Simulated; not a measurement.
The radium ion Ra42+, configuration [Kr] 4d10.

All-electron calculation, Dirac Kohn-Sham, LB94 model potential, spin-unpolarised, spherical densities, finite nucleus; Fermi nuclear charge, rms radius 5.7211 fm. Program: a radial shooting solver on a logarithmic mesh with Libxc functionals.

Energy parts (eV):
| part | energy |
|---|---|
| kinetic | 787039.53 |
| electron-nucleus | -1582014.67 |
| Hartree | 153087.14 |
(The LB94 potential has no energy functional, so no total or exchange-correlation energy is given.)

Orbitals (lengths in bohr, moments of r in powers of bohr; r(90%) holds 90 % of the orbital's charge):
| orbital | occ. | eigenvalue (eV) | r(90%) | <r^4> | <1/r> | <r^2> | small-component weight |
|---|---|---|---|---|---|---|---|
| 1s1/2 | 2 | -106071.3 | 0.0268 | 2.464e-07 | 113.5 | 0.0002957 | 1.15e-01 |
| 2s1/2 | 2 | -21008.58 | 0.0952 | 0.00003415 | 28.45 | 0.004386 | 2.69e-02 |
| 2p1/2 | 2 | -20324.11 | 0.0827 | 0.00001971 | 28.46 | 0.003043 | 2.71e-02 |
| 2p3/2 | 4 | -17227.62 | 0.0955 | 0.00003485 | 21.68 | 0.004213 | 2.33e-02 |
| 3s1/2 | 2 | -6599.826 | 0.230 | 0.001181 | 10.46 | 0.02800 | 9.26e-03 |
| 3p1/2 | 2 | -6286.426 | 0.221 | 0.001005 | 10.38 | 0.02522 | 9.22e-03 |
| 3p3/2 | 4 | -5572.444 | 0.244 | 0.001500 | 8.611 | 0.03110 | 8.15e-03 |
| 3d3/2 | 4 | -5063.176 | 0.219 | 0.0009560 | 8.493 | 0.02346 | 8.00e-03 |
| 3d5/2 | 6 | -4914.939 | 0.226 | 0.001073 | 8.121 | 0.02503 | 7.73e-03 |
| 4s1/2 | 2 | -2824.129 | 0.460 | 0.01959 | 4.787 | 0.1182 | 3.77e-03 |
| 4p1/2 | 2 | -2685.106 | 0.460 | 0.01932 | 4.713 | 0.1163 | 3.71e-03 |
| 4p3/2 | 4 | -2469.844 | 0.498 | 0.02653 | 4.097 | 0.1369 | 3.32e-03 |
| 4d3/2 | 4 | -2247.121 | 0.493 | 0.02496 | 3.977 | 0.1300 | 3.18e-03 |
| 4d5/2 | 6 | -2203.374 | 0.503 | 0.02713 | 3.847 | 0.1359 | 3.08e-03 |
| 5s1/2 | 0 | -1565.042 | 0.793 | 0.1776 | 2.647 | 0.3639 | 1.90e-03 |
| 5p1/2 | 0 | -1499.957 | 0.802 | 0.1851 | 2.600 | 0.3699 | 1.86e-03 |
| 5p3/2 | 0 | -1411.683 | 0.851 | 0.2351 | 2.352 | 0.4176 | 1.73e-03 |

The highest occupied level is 4d5/2 at -2203.4 eV. The electron density at the nucleus is 4.435e+06 e/bohr^3.

The run behind this took 0.13 s of wall time on one thread (processor not recorded).
